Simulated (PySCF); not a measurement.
PySCF input (MN15/def2-TZVPD):

```python
from pyscf import gto, scf, dft

mol = gto.M(
    atom='''
    Al    0.00000000    0.00000000    0.00000000
    Br    0.00000000    0.00000000    2.15640065
    Br   -0.00000000   -0.00000000   -2.15640065
    ''',
    basis='def2-tzvpd',
    charge=1,
    spin=0,
    verbose=4,
)

mf = dft.RKS(mol, xc='mn15').density_fit(auxbasis='def2-universal-jkfit')
mf.grids.level = 4
mf.conv_tol = 1e-9
mf.max_cycle = 100
mf.max_memory = 1500
mf.kernel()
if not mf.converged:
    mf = mf.newton()
    mf.kernel(mf.make_rdm1())
mf.analyze()
```

Output:

```
PySCF version 2.14.0

[INPUT] verbose = 4
[INPUT] num. atoms = 3
[INPUT] num. electrons = 82
[INPUT] charge = 1
[INPUT] spin (= nelec alpha-beta = 2S) = 0
[INPUT] symmetry False subgroup None
[INPUT] Mole.unit = angstrom
[INPUT] Symbol           X                Y                Z      unit          X                Y                Z       unit  Magmom
[INPUT]  1 Al     0.000000000000   0.000000000000   0.000000000000 AA    0.000000000000   0.000000000000   0.000000000000 Bohr   0.0
[INPUT]  2 Br     0.000000000000   0.000000000000   2.156400650000 AA    0.000000000000   0.000000000000   4.075006643334 Bohr   0.0
[INPUT]  3 Br     0.000000000000   0.000000000000  -2.156400650000 AA    0.000000000000   0.000000000000  -4.075006643334 Bohr   0.0

nuclear repulsion = 373.619022803439
number of shells = 53
number of NR pGTOs = 293
number of NR cGTOs = 157
basis = def2-tzvpd
ecp = {}

******** <class 'pyscf.df.df_jk.DFRKS'> ********
method = DFRKS
initial guess = minao
damping factor = 0
level_shift factor = 0
DIIS = <class 'pyscf.scf.diis.CDIIS'>
diis_start_cycle = 1
diis_space = 8
diis_damp = 0
SCF conv_tol = 1e-09
SCF conv_tol_grad = None
SCF max_cycles = 100
direct_scf = False
XC library pyscf.dft.libxc version 7.1.2
    S. Lehtola, C. Steigemann, M. J. T. Oliveira, and M. A. L. Marques,  SoftwareX 7, 1–5 (2018)
XC functionals = mn15
    H. S. Yu, X. He, S. L. Li, and D. G. Truhlar,  Chem. Sci. 7, 5032–5051 (2016)
    H. S. Yu, X. He, S. L. Li, and D. G. Truhlar,  Chem. Sci. 7, 5032–5051 (2016)
radial grids:
    Treutler-Ahlrichs [JCP 102, 346 (1995); DOI:10.1063/1.469408] (M4) radial grids

becke partition: Becke, JCP 88, 2547 (1988); DOI:10.1063/1.454033
pruning grids: <function nwchem_prune>
grids dens level: 4
symmetrized grids: False
atomic radii adjust function: <function treutler_atomic_radii_adjust>
small_rho_cutoff = 0
Set gradient conv threshold to 3.16228e-05
Initial guess from minao.
tot grids = 89064
******** <class 'pyscf.df.df.DF'> ********
auxbasis = def2-universal-jkfit
init E= -5389.46826598021
  HOMO = -0.367328512481371  LUMO = -0.123263123349277  gap/eV = 6.64136
cycle= 1 E= -5391.05898310855  delta_E= -1.59  |g|= 0.755  |ddm|=  2.5
  HOMO = -0.58351387800209  LUMO = -0.355201889679165  gap/eV = 6.21269
cycle= 2 E= -5391.07441604863  delta_E= -0.0154  |g|= 0.595  |ddm|= 1.15
  HOMO = -0.572710347186804  LUMO = -0.293486026627606  gap/eV = 7.59808
cycle= 3 E= -5391.13567884341  delta_E= -0.0613  |g|= 0.14  |ddm|= 0.643
[...]
cycle= 9 E= -5391.13974480123  delta_E= -2.42e-10  |g|= 6.53e-06  |ddm|= 4.61e-05
  HOMO = -0.564871487342464  LUMO = -0.293870458167204  gap/eV = 7.37431
Extra cycle  E= -5391.13974480124  delta_E= -7.28e-12  |g|= 6.4e-06  |ddm|= 1.68e-05
converged SCF energy = -5391.13974480124
**** SCF Summaries ****
Total Energy =                       -5391.139744801242159
Nuclear Repulsion Energy =             373.619022803438725
One-electron Energy =                -8225.684742209550677
Two-electron Energy =                 2460.925974604870134
Two-electron Coulomb Energy =         2662.418460299857088
DFT Exchange-Correlation Energy =     -201.492485694986897
HOMO-LUMO gap [eV] =                     7.374313616705298
**** MO energy ****
MO #1   energy= -480.249716238771  occ= 2
MO #2   energy= -480.249712660711  occ= 2
MO #3   energy= -61.4984709444513  occ= 2
MO #4   energy= -61.4984340063806  occ= 2
MO #5   energy= -56.1490863789738  occ= 2
MO #6   energy= -56.1490833069704  occ= 2
MO #7   energy= -56.1455444056871  occ= 2
MO #8   energy= -56.1455444056869  occ= 2
MO #9   energy= -56.1455443778374  occ= 2
MO #10  energy= -56.1455443778373  occ= 2
MO #11  energy= -55.5801451992831  occ= 2
MO #12  energy= -8.52169281013984  occ= 2
MO #13  energy= -8.52166923252971  occ= 2
MO #14  energy= -6.62104724164524  occ= 2
MO #15  energy= -6.62104584855613  occ= 2
MO #16  energy= -6.61310071487981  occ= 2
MO #17  energy= -6.61310071487978  occ= 2
MO #18  energy= -6.61309874231021  occ= 2
MO #19  energy= -6.61309874231021  occ= 2
MO #20  energy= -4.38529143673311  occ= 2
MO #21  energy= -3.0706663039948   occ= 2
MO #22  energy= -3.07066630399478  occ= 2
MO #23  energy= -3.06296527776873  occ= 2
MO #24  energy= -2.91288742136334  occ= 2
MO #25  energy= -2.91284253323956  occ= 2
MO #26  energy= -2.91045160832993  occ= 2
MO #27  energy= -2.91045160832993  occ= 2
MO #28  energy= -2.91044500336776  occ= 2
MO #29  energy= -2.91044500336774  occ= 2
MO #30  energy= -2.90423028138141  occ= 2
MO #31  energy= -2.90422913405685  occ= 2
MO #32  energy= -2.90422873325453  occ= 2
MO #33  energy= -2.90422758612065  occ= 2
MO #34  energy= -1.0395304004003   occ= 2
MO #35  energy= -1.03094196176937  occ= 2
MO #36  energy= -0.68027247079422  occ= 2
MO #37  energy= -0.623191895042925 occ= 2
MO #38  energy= -0.579679415926795 occ= 2
MO #39  energy= -0.579679415926791 occ= 2
MO #40  energy= -0.564871487342469 occ= 2
MO #41  energy= -0.564871487342464 occ= 2
MO #42  energy= -0.293870458167204 occ= 0
MO #43  energy= -0.24442074755082  occ= 0
MO #44  energy= -0.244420747550817 occ= 0
MO #45  energy= -0.0989551455231013 occ= 0
MO #46  energy= -0.0823722056031977 occ= 0
MO #47  energy= -0.0823718597878774 occ= 0
MO #48  energy= -0.0761285605537436 occ= 0
MO #49  energy= -0.0546241756511061 occ= 0
MO #50  energy= -0.0546241756510998 occ= 0
MO #51  energy= -0.045213451062651 occ= 0
MO #52  energy= -0.0353144892147144 occ= 0
MO #53  energy= -0.0353144892147065 occ= 0
MO #54  energy= -0.0254092456349619 occ= 0
MO #55  energy= -0.0160772943723824 occ= 0
MO #56  energy= -0.0160772943723801 occ= 0
MO #57  energy= 0.00700530470237633 occ= 0
MO #58  energy= 0.00700580645482975 occ= 0
MO #59  energy= 0.0167136637130173 occ= 0
MO #60  energy= 0.0227736747409863 occ= 0
MO #61  energy= 0.0629558569634941 occ= 0
MO #62  energy= 0.0682227246452729 occ= 0
MO #63  energy= 0.0682231403467723 occ= 0
MO #64  energy= 0.0745931992773882 occ= 0
MO #65  energy= 0.0745931992774108 occ= 0
MO #66  energy= 0.0783042413231746 occ= 0
MO #67  energy= 0.101003846142149  occ= 0
MO #68  energy= 0.101003846142209  occ= 0
MO #69  energy= 0.103032961846149  occ= 0
MO #70  energy= 0.103033292499434  occ= 0
MO #71  energy= 0.114992410891473  occ= 0
MO #72  energy= 0.114992410891504  occ= 0
MO #73  energy= 0.117621985759732  occ= 0
MO #74  energy= 0.193102970987818  occ= 0
MO #75  energy= 0.193102970987822  occ= 0
MO #76  energy= 0.227026879720999  occ= 0
MO #77  energy= 0.264279048446221  occ= 0
MO #78  energy= 0.278556603207141  occ= 0
MO #79  energy= 0.27855660320716   occ= 0
MO #80  energy= 0.300350526759882  occ= 0
MO #81  energy= 0.314741939869009  occ= 0
MO #82  energy= 0.314744251818769  occ= 0
MO #83  energy= 0.367611851877719  occ= 0
MO #84  energy= 0.367614306414219  occ= 0
MO #85  energy= 0.36871595537434   occ= 0
MO #86  energy= 0.368715955374441  occ= 0
MO #87  energy= 0.372134790568752  occ= 0
MO #88  energy= 0.372134790568838  occ= 0
MO #89  energy= 0.412344901163038  occ= 0
MO #90  energy= 0.434841524696042  occ= 0
MO #91  energy= 0.459663847438076  occ= 0
MO #92  energy= 0.499437144230134  occ= 0
MO #93  energy= 0.500005665772992  occ= 0
MO #94  energy= 0.500005665773011  occ= 0
MO #95  energy= 0.535914583296206  occ= 0
MO #96  energy= 0.535914583296214  occ= 0
MO #97  energy= 0.584586993731834  occ= 0
MO #98  energy= 0.584587901552389  occ= 0
MO #99  energy= 0.595901139041158  occ= 0
MO #100 energy= 0.595902172249346  occ= 0
MO #101 energy= 0.675358147410163  occ= 0
MO #102 energy= 0.675358147410219  occ= 0
MO #103 energy= 0.761961941195651  occ= 0
MO #104 energy= 0.77985438944595   occ= 0
MO #105 energy= 0.803270254422957  occ= 0
MO #106 energy= 0.80327025442297   occ= 0
MO #107 energy= 1.01113002209362   occ= 0
[...]
```
